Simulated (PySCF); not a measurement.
Telling isomers of C5H7F2NOSi apart by NMR

[PySCF: structure optimised with PBE0-D3(BJ)/def2-SVP; GIAO PBE0/pcSseg-1 shieldings; no relativistic terms; one averaged value for each set of equivalent atoms; no solvent model; single conformer]

Chemical shifts δ = σref − σ; ¹H (σ = 31.27 ppm) and ¹³C (σ = 184.41 ppm) against TMS, all at this level. Splittings of carbon signals by F and P are missing where no couplings were computed. Where no couplings were computed, multiplicities follow the n + 1 count of equivalent neighbours, and m marks all less simple cases (inequivalent or close neighbours, rings, F or P nearby). Shifts are as computed. Against solution values, carbons near 30 ppm lie about +2 ppm off and those near 130 ppm about +5 ppm. Of 1211 compounds with measured shifts, 218 miss one by over three times the rms of a fit or turn the order of signals round; such compounds aren't used in these exercises.

(1) Tabulate the signals of `N#C[Si@@H]1C[C@H](F)OC[C@@H]1F`, `N#C[Si@@H]1C[C@@H](F)OC[C@@H]1F` and their relative energies.

(2) What is the quickest way to tell N#C[Si@@H]1C[C@H](F)OC[C@@H]1F from N#C[Si@@H]1C[C@@H](F)OC[C@@H]1F?

Answers

(1) 
| SMILES | carbon types | δC | δH | E rel. (kcal/mol) |
| --- | --- | --- | --- | --- |
| N#C[Si@@H]1C[C@H](F)OC[C@@H]1F | 1×C 2×CH 2×CH2 | 124.3, 106.3, 78.3, 60.5, 18.7 | 5.76 (m, 1H), 4.60 (m, 1H), 4.44 (m, 1H), 4.37 (m, 1H), 4.08 (m, 1H), 1.44 (m, 1H), 0.76 (m, 1H) | 1.5 |
| N#C[Si@@H]1C[C@@H](F)OC[C@@H]1F | 1×C 2×CH 2×CH2 | 124.3, 108.6, 80.0, 64.5, 15.3 | 5.93 (m, 1H), 4.55 (m, 1H), 4.35 (m, 1H), 4.35 (m, 1H), 4.03 (m, 1H), 1.48 (m, 1H), 1.39 (m, 1H) | 0.0 |

Energies are electronic energies at PBE0/pcSseg-1 on these geometries, without zero-point or thermal terms, each for the one conformer computed, which needn't be the lowest.

(2) Both give the same number of carbon signals, with the same numbers of each carbon type, so the positions decide. The first has an sp3 CH2 bonded to O at 60.5 ppm, the second an sp3 CH2 bonded to O at 64.5 ppm. Their most deshielded carbons lie at 124.3 and 124.3 ppm.

Cost: of two timed runs behind this (PBE0/pcSseg-1 NMR shielding; inputs of 17 atoms), the shorter needed 27 s of wall time and the longer 87 s, on one thread of Arm Neoverse N1 or Intel Xeon 6975P-C. The hosts were shared with other jobs, which can slow a run.
